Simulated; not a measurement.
CdMe(CCH) (C3H4Cd). Charge 0, multiplicity 3. Geometry PBE0-D4/def2-SVP, that of the neutral singlet; atoms count from 1.

Cartesian coordinates in Å:
```
Cd -0.0066 -0.0097 -0.0113
C -0.8007 -1.4112 -1.3514
H -1.7678 -1.7911 -0.9893
H -0.1181 -2.2660 -1.4699
H -0.9584 -0.9574 -2.3412
C 0.7719 1.3623 1.3025
C 1.2356 2.1775 2.0855
H 1.6440 2.8955 2.7751
```

In the def2 sets Cd takes a core potential; there is no spin–orbit coupling. At PBE0-D4/def2-TZVP a singlet of charge 0 lies 4.85 eV below the triplet at the same geometry.

(1) Estimate the Mulliken populations from the PBE0/def2-TZVP orbitals of the program.

(2) Where does the spin sit?

(3) And the Mayer bond orders between heavy atoms (over 0.3)?

## Answers

(1) 
```csv
atom,charge (e),spin (α − β),d electrons
Cd1,0.49,0.26,9.89
C2,-0.69,-0.03,–
H3,0.14,0.00,–
H4,0.13,0.00,–
H5,0.14,0.00,–
C6,-0.44,0.81,–
C7,0.03,1.00,–
H8,0.21,-0.05,–
```
Mulliken values depend strongly on the basis.

(2) Summed by element: Cd 0.26, C 1.78, H -0.04, of 2 unpaired in all. Largest on single atoms: C7 1.00, C6 0.81, Cd1 0.26.

(3) Cd1–C2 0.94 (2.10 Å); Cd1–C6 1.07 (2.05 Å); C6–C7 1.37 (1.22 Å).
